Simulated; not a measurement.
# Molecular dynamics of CH₆O₂SSi

Input:

```yaml
crystal:
  periodic: [false, false, false]
  atoms:
    - { symbol: Si, position_ang: [-0.666972, 0.238752, 0.336992] }
    - { symbol: C, position_ang: [1.02694, -0.090196, -0.831931] }
    - { symbol: S, position_ang: [-1.954707, 0.734989, -1.140124] }
    - { symbol: H, position_ang: [-0.229901, 0.23424, -1.315498] }
    - { symbol: O, position_ang: [-0.075899, 1.342707, 1.391497] }
    - { symbol: O, position_ang: [-0.844503, -1.157829, 1.193242] }
    - { symbol: H, position_ang: [1.642664, 0.797066, -0.6996] }
    - { symbol: H, position_ang: [1.152843, -0.446512, -1.86221] }
    - { symbol: H, position_ang: [1.383168, -0.918234, -0.211598] }
    - { symbol: H, position_ang: [0.109063, 1.003003, 2.277675] }
    - { symbol: H, position_ang: [-1.542596, -1.738088, 0.861454] }
basis:
  gaussian: { orbitals: def2-mTZVP }
hamiltonian:
  xc: r2scan
md:
  timestep: 0.5
  n_steps: 200
  ensemble: nve
  temperature: 300.0
  initial_velocities: maxwell_boltzmann
  seed: 6801
```

Run as:

```bash
$ dft run input.yaml --threads 4 --pin off --max-ram 5120MiB --backend cpu --events-out ev --progress --plain --runs-dir out
```

It starts at the highest image of a converged band. Of that band: Neighbouring images differ by up to 1.5 eV, so the band resolves the path poorly. A vibrational analysis at the climbing image gives one clearly imaginary mode, 1204i cm⁻¹: a first-order saddle point.

Output, in part (one step line in 3, the closing report, with atoms numbered from 0):

```
md step     0: t =     0.00 fs  T =   300.0 K  F+E_penalty+E_count = -23941.76444325 eV  E_kin = 0.349002 eV  conserved = -23941.41544125 eV  (33 SCF iters)
md step     3: t =     1.50 fs  T =   180.1 K  F+E_penalty+E_count = -23941.62090588 eV  E_kin = 0.209500 eV  conserved = -23941.41140539 eV  (34 SCF iters)
md step     6: t =     3.00 fs  T =   152.8 K  F+E_penalty+E_count = -23941.58945884 eV  E_kin = 0.177805 eV  conserved = -23941.41165380 eV  (34 SCF iters)
md step     9: t =     4.50 fs  T =   231.3 K  F+E_penalty+E_count = -23941.68314355 eV  E_kin = 0.269127 eV  conserved = -23941.41401634 eV  (35 SCF iters)
md step    12: t =     6.00 fs  T =   179.3 K  F+E_penalty+E_count = -23941.62101337 eV  E_kin = 0.208643 eV  conserved = -23941.41237054 eV  (34 SCF iters)
md step    15: t =     7.50 fs  T =   150.6 K  F+E_penalty+E_count = -23941.58638103 eV  E_kin = 0.175191 eV  conserved = -23941.41119040 eV  (35 SCF iters)
md step    18: t =     9.00 fs  T =   251.5 K  F+E_penalty+E_count = -23941.70631273 eV  E_kin = 0.292612 eV  conserved = -23941.41370037 eV  (34 SCF iters)
md step    21: t =    10.50 fs  T =   284.6 K  F+E_penalty+E_count = -23941.74385339 eV  E_kin = 0.331036 eV  conserved = -23941.41281729 eV  (33 SCF iters)
md step    24: t =    12.00 fs  T =   285.5 K  F+E_penalty+E_count = -23941.74553358 eV  E_kin = 0.332163 eV  conserved = -23941.41337084 eV  (34 SCF iters)
md step    27: t =    13.50 fs  T =   260.3 K  F+E_penalty+E_count = -23941.71491176 eV  E_kin = 0.302870 eV  conserved = -23941.41204216 eV  (34 SCF iters)
md step    30: t =    15.00 fs  T =   313.2 K  F+E_penalty+E_count = -23941.77631031 eV  E_kin = 0.364390 eV  conserved = -23941.41192052 eV  (33 SCF iters)
md step    33: t =    16.50 fs  T =   445.3 K  F+E_penalty+E_count = -23941.93226382 eV  E_kin = 0.518050 eV  conserved = -23941.41421339 eV  (35 SCF iters)
md step    36: t =    18.00 fs  T =   448.1 K  F+E_penalty+E_count = -23941.93441986 eV  E_kin = 0.521274 eV  conserved = -23941.41314609 eV  (35 SCF iters)
md step    39: t =    19.50 fs  T =   441.4 K  F+E_penalty+E_count = -23941.92420380 eV  E_kin = 0.513448 eV  conserved = -23941.41075607 eV  (34 SCF iters)
md step    42: t =    21.00 fs  T =   614.6 K  F+E_penalty+E_count = -23942.12924974 eV  E_kin = 0.714933 eV  conserved = -23941.41431691 eV  (33 SCF iters)
md step    45: t =    22.50 fs  T =   674.5 K  F+E_penalty+E_count = -23942.19798125 eV  E_kin = 0.784649 eV  conserved = -23941.41333182 eV  (33 SCF iters)
md step    48: t =    24.00 fs  T =   673.9 K  F+E_penalty+E_count = -23942.19522068 eV  E_kin = 0.783925 eV  conserved = -23941.41129604 eV  (34 SCF iters)
md step    51: t =    25.50 fs  T =   809.3 K  F+E_penalty+E_count = -23942.35495742 eV  E_kin = 0.941545 eV  conserved = -23941.41341224 eV  (35 SCF iters)
md step    54: t =    27.00 fs  T =   894.6 K  F+E_penalty+E_count = -23942.45532121 eV  E_kin = 1.040777 eV  conserved = -23941.41454431 eV  (34 SCF iters)
md step    57: t =    28.50 fs  T =   872.2 K  F+E_penalty+E_count = -23942.42580323 eV  E_kin = 1.014690 eV  conserved = -23941.41111280 eV  (35 SCF iters)
md step    60: t =    30.00 fs  T =   994.7 K  F+E_penalty+E_count = -23942.57134895 eV  E_kin = 1.157169 eV  conserved = -23941.41417973 eV  (35 SCF iters)
md step    63: t =    31.50 fs  T =  1033.0 K  F+E_penalty+E_count = -23942.61517001 eV  E_kin = 1.201697 eV  conserved = -23941.41347260 eV  (34 SCF iters)
md step    66: t =    33.00 fs  T =  1006.4 K  F+E_penalty+E_count = -23942.58216150 eV  E_kin = 1.170741 eV  conserved = -23941.41142050 eV  (34 SCF iters)
md step    69: t =    34.50 fs  T =  1095.3 K  F+E_penalty+E_count = -23942.68775284 eV  E_kin = 1.274250 eV  conserved = -23941.41350332 eV  (53 SCF iters)
md step    72: t =    36.00 fs  T =  1127.2 K  F+E_penalty+E_count = -23942.72487078 eV  E_kin = 1.311364 eV  conserved = -23941.41350682 eV  (33 SCF iters)
md step    75: t =    37.50 fs  T =  1129.8 K  F+E_penalty+E_count = -23942.72635736 eV  E_kin = 1.314348 eV  conserved = -23941.41200905 eV  (34 SCF iters)
md step    78: t =    39.00 fs  T =  1211.4 K  F+E_penalty+E_count = -23942.82343077 eV  E_kin = 1.409293 eV  conserved = -23941.41413735 eV  (34 SCF iters)
md step    81: t =    40.50 fs  T =  1205.1 K  F+E_penalty+E_count = -23942.81468141 eV  E_kin = 1.401885 eV  conserved = -23941.41279646 eV  (34 SCF iters)
md step    84: t =    42.00 fs  T =  1200.4 K  F+E_penalty+E_count = -23942.80892208 eV  E_kin = 1.396491 eV  conserved = -23941.41243078 eV  (35 SCF iters)
md step    87: t =    43.50 fs  T =  1222.9 K  F+E_penalty+E_count = -23942.83624010 eV  E_kin = 1.422637 eV  conserved = -23941.41360292 eV  (35 SCF iters)
md step    90: t =    45.00 fs  T =  1176.6 K  F+E_penalty+E_count = -23942.78125881 eV  E_kin = 1.368801 eV  conserved = -23941.41245803 eV  (34 SCF iters)
md step    93: t =    46.50 fs  T =  1184.6 K  F+E_penalty+E_count = -23942.79031446 eV  E_kin = 1.378074 eV  conserved = -23941.41224002 eV  (35 SCF iters)
md step    96: t =    48.00 fs  T =  1249.9 K  F+E_penalty+E_count = -23942.86883266 eV  E_kin = 1.454065 eV  conserved = -23941.41476759 eV  (35 SCF iters)
md step    99: t =    49.50 fs  T =  1168.5 K  F+E_penalty+E_count = -23942.77139844 eV  E_kin = 1.359405 eV  conserved = -23941.41199308 eV  (34 SCF iters)
md step   102: t =    51.00 fs  T =  1179.8 K  F+E_penalty+E_count = -23942.78464476 eV  E_kin = 1.372537 eV  conserved = -23941.41210730 eV  (35 SCF iters)
md step   105: t =    52.50 fs  T =  1261.8 K  F+E_penalty+E_count = -23942.88303835 eV  E_kin = 1.467878 eV  conserved = -23941.41516012 eV  (35 SCF iters)
md step   108: t =    54.00 fs  T =  1145.3 K  F+E_penalty+E_count = -23942.74426576 eV  E_kin = 1.332333 eV  conserved = -23941.41193295 eV  (34 SCF iters)
md step   111: t =    55.50 fs  T =  1107.6 K  F+E_penalty+E_count = -23942.70041329 eV  E_kin = 1.288492 eV  conserved = -23941.41192122 eV  (34 SCF iters)
md step   114: t =    57.00 fs  T =  1162.4 K  F+E_penalty+E_count = -23942.76660019 eV  E_kin = 1.352274 eV  conserved = -23941.41432610 eV  (35 SCF iters)
md step   117: t =    58.50 fs  T =  1095.2 K  F+E_penalty+E_count = -23942.68647586 eV  E_kin = 1.274144 eV  conserved = -23941.41233206 eV  (35 SCF iters)
md step   120: t =    60.00 fs  T =  1070.4 K  F+E_penalty+E_count = -23942.65746471 eV  E_kin = 1.245202 eV  conserved = -23941.41226312 eV  (34 SCF iters)
md step   123: t =    61.50 fs  T =  1120.6 K  F+E_penalty+E_count = -23942.71760988 eV  E_kin = 1.303611 eV  conserved = -23941.41399917 eV  (34 SCF iters)
md step   126: t =    63.00 fs  T =  1090.7 K  F+E_penalty+E_count = -23942.68175303 eV  E_kin = 1.268855 eV  conserved = -23941.41289801 eV  (34 SCF iters)
md step   129: t =    64.50 fs  T =  1056.8 K  F+E_penalty+E_count = -23942.64224753 eV  E_kin = 1.229415 eV  conserved = -23941.41283240 eV  (35 SCF iters)
md step   132: t =    66.00 fs  T =  1039.1 K  F+E_penalty+E_count = -23942.62182927 eV  E_kin = 1.208815 eV  conserved = -23941.41301453 eV  (35 SCF iters)
md step   135: t =    67.50 fs  T =  1012.3 K  F+E_penalty+E_count = -23942.58943394 eV  E_kin = 1.177651 eV  conserved = -23941.41178341 eV  (35 SCF iters)
md step   138: t =    69.00 fs  T =  1081.8 K  F+E_penalty+E_count = -23942.67191476 eV  E_kin = 1.258543 eV  conserved = -23941.41337142 eV  (35 SCF iters)
md step   141: t =    70.50 fs  T =  1097.2 K  F+E_penalty+E_count = -23942.69084377 eV  E_kin = 1.276421 eV  conserved = -23941.41442253 eV  (34 SCF iters)
md step   144: t =    72.00 fs  T =  1039.7 K  F+E_penalty+E_count = -23942.62003528 eV  E_kin = 1.209514 eV  conserved = -23941.41052161 eV  (35 SCF iters)
md step   147: t =    73.50 fs  T =  1181.1 K  F+E_penalty+E_count = -23942.78911986 eV  E_kin = 1.374031 eV  conserved = -23941.41508864 eV  (34 SCF iters)
md step   150: t =    75.00 fs  T =  1165.4 K  F+E_penalty+E_count = -23942.76933211 eV  E_kin = 1.355767 eV  conserved = -23941.41356498 eV  (35 SCF iters)
md step   153: t =    76.50 fs  T =  1064.6 K  F+E_penalty+E_count = -23942.64925473 eV  E_kin = 1.238493 eV  conserved = -23941.41076126 eV  (35 SCF iters)
md step   156: t =    78.00 fs  T =  1144.7 K  F+E_penalty+E_count = -23942.74460178 eV  E_kin = 1.331635 eV  conserved = -23941.41296722 eV  (35 SCF iters)
md step   159: t =    79.50 fs  T =  1211.5 K  F+E_penalty+E_count = -23942.82382311 eV  E_kin = 1.409358 eV  conserved = -23941.41446537 eV  (33 SCF iters)
md step   162: t =    81.00 fs  T =  1145.5 K  F+E_penalty+E_count = -23942.74466046 eV  E_kin = 1.332617 eV  conserved = -23941.41204376 eV  (54 SCF iters)
md step   165: t =    82.50 fs  T =  1176.0 K  F+E_penalty+E_count = -23942.78082728 eV  E_kin = 1.368055 eV  conserved = -23941.41277186 eV  (33 SCF iters)
md step   168: t =    84.00 fs  T =  1240.0 K  F+E_penalty+E_count = -23942.85708540 eV  E_kin = 1.442577 eV  conserved = -23941.41450890 eV  (34 SCF iters)
md step   171: t =    85.50 fs  T =  1179.7 K  F+E_penalty+E_count = -23942.78440672 eV  E_kin = 1.372374 eV  conserved = -23941.41203282 eV  (33 SCF iters)
md step   174: t =    87.00 fs  T =  1173.6 K  F+E_penalty+E_count = -23942.77797502 eV  E_kin = 1.365329 eV  conserved = -23941.41264627 eV  (35 SCF iters)
md step   177: t =    88.50 fs  T =  1183.9 K  F+E_penalty+E_count = -23942.79054007 eV  E_kin = 1.377284 eV  conserved = -23941.41325563 eV  (35 SCF iters)
md step   180: t =    90.00 fs  T =  1195.4 K  F+E_penalty+E_count = -23942.80238317 eV  E_kin = 1.390672 eV  conserved = -23941.41171088 eV  (33 SCF iters)
md step   183: t =    91.50 fs  T =  1279.6 K  F+E_penalty+E_count = -23942.90411350 eV  E_kin = 1.488642 eV  conserved = -23941.41547200 eV  (34 SCF iters)
md step   186: t =    93.00 fs  T =  1193.8 K  F+E_penalty+E_count = -23942.80022800 eV  E_kin = 1.388796 eV  conserved = -23941.41143193 eV  (35 SCF iters)
md step   189: t =    94.50 fs  T =  1233.0 K  F+E_penalty+E_count = -23942.84719196 eV  E_kin = 1.434453 eV  conserved = -23941.41273865 eV  (33 SCF iters)
md step   192: t =    96.00 fs  T =  1310.5 K  F+E_penalty+E_count = -23942.93941771 eV  E_kin = 1.524545 eV  conserved = -23941.41487241 eV  (34 SCF iters)
md step   195: t =    97.50 fs  T =  1194.2 K  F+E_penalty+E_count = -23942.80152411 eV  E_kin = 1.389240 eV  conserved = -23941.41228408 eV  (35 SCF iters)
md step   198: t =    99.00 fs  T =  1141.6 K  F+E_penalty+E_count = -23942.73929501 eV  E_kin = 1.328075 eV  conserved = -23941.41121987 eV  (34 SCF iters)
md step   200: t =   100.00 fs  T =  1213.8 K  F+E_penalty+E_count = -23942.82579648 eV  E_kin = 1.412085 eV  conserved = -23941.41371145 eV  (55 SCF iters)
Total energy: -23942.82581071 eV, -879.8826195135 hartree
Atom 0 at    -1.206210     0.317972     0.467228 Å, force     0.294650     0.603885     0.898636 eV/Å
Atom 1 at     3.309923    -0.628440    -1.549227 Å, force    -0.680899     2.374529     0.519157 eV/Å
Atom 2 at    -2.468661     0.909750    -0.859665 Å, force    -0.276864    -0.032497    -0.527318 eV/Å
Atom 3 at     3.409642    -1.239244    -2.410371 Å, force     0.645224    -0.558122    -0.828738 eV/Å
Atom 4 at    -0.223448     1.365968     1.277370 Å, force     0.097046    -0.829056     0.196366 eV/Å
Atom 5 at    -1.027605    -1.127263     1.202969 Å, force     0.843220     0.750592     0.412463 eV/Å
Atom 6 at     3.235559     0.485319    -1.890845 Å, force    -0.136229    -1.974808     0.590268 eV/Å
Atom 7 at     4.156237    -0.671715    -0.844068 Å, force    -0.367142    -0.357494    -0.366219 eV/Å
Atom 8 at     2.362327    -0.967095    -1.083363 Å, force     0.526323     0.515219     0.094993 eV/Å
Atom 9 at     0.291802     0.995642     2.026739 Å, force    -0.337856     0.172648    -0.544340 eV/Å
Atom 10 at    -1.524608    -1.877867     0.907424 Å, force    -0.607475    -0.664897    -0.445268 eV/Å
Dipole moment:     0.382740    -0.588803     0.493239 e Å
```

All steps were run. The conserved energy stayed within 0.48 meV per atom of its start (net change 0.16 meV per atom), so the integration is sound. The kinetic energy rose, since the run started high on the potential surface and went downhill. It ends in pieces (CH4 + H2O2SSi), so much of that is their flight and rotation, not heat. A run of 0.1 ps of so small a system gives no equilibrium averages. The orbitals stay closed-shell, which can raise the energy where a bond breaks towards radicals; this wasn't checked here.

Between its relaxed ends the band would form C2–H4 and break Si1–C2, S3–H4. These pairs go: C2–H4 1.39 → 1.06 Å, Si1–C2 2.08 → 5.04 Å, S3–H4 1.80 → 6.45 Å. In the last frame they stand as after the step (other bonds may differ from the relaxed reactants and products). Also parted: Si1–H4 1.71 → 5.66 Å. It ends as CH4 + H2O2SSi. Pairs count as bonded within 1.25 times the sum of covalent radii (0.12 Å more for H–H).

Last frame:

```xyz
11
Properties=species:S:1:pos:R:3
Si -1.206 0.318 0.467
C 3.310 -0.628 -1.549
S -2.469 0.910 -0.860
H 3.410 -1.239 -2.410
O -0.223 1.366 1.277
O -1.028 -1.127 1.203
H 3.236 0.485 -1.891
H 4.156 -0.672 -0.844
H 2.362 -0.967 -1.083
H 0.292 0.996 2.027
H -1.525 -1.878 0.907
```

Time of the run: 14 min on 4 threads of Arm Neoverse N1, on a shared host, peak memory 0.3 GiB.
